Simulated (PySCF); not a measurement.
**Ionising NaAt**

PBE; PySCF, scalar-relativistic core potentials, basis sets Na cc-pVDZ, At cc-pVDZ-PP with ECP60. Neutral (UKS): singlet (closed shell), Re = 2.823 Å, ωe = 230 cm⁻¹, De = 2.95 eV, HOMO -4.62 eV, LUMO -2.42 eV.

NaAt⁺ (UKS): doublet (π ↑), Re = 3.219 Å, ωe = 129 cm⁻¹. The energies at the minima are -424.74880 hartree for NaAt and -424.46457 for NaAt⁺.

(1) Work out the adiabatic ionisation energy, without and with harmonic zero-point energies (1 hartree = 27.2114 eV, 1 eV = 8065.5 cm⁻¹), and the change of the bond length.

Spin–orbit coupling is left out, which matters for elements this heavy, above all for dissociation energies. Counting both spins, an empty level lies below a filled one in some of these solutions, because spin and occupation are held. States were picked by a PBE0 search and need not be the measured ground states.

## Answers

(1) At PBE: 0.28423 hartree = 7.734 eV between the minima; the zero-point term (129.0 − 230.0)/2 cm⁻¹ = -0.006 eV makes it 7.728 eV. Re changes by +39.6 pm against the neutral. Minus the HOMO energy is 4.62 eV, -3.11 eV from the value between the minima; self-interaction puts the Kohn–Sham level too high, less so with exact exchange. The electron leaves a π orbital, and the ion is left as a loose complex of an ion and an atom.
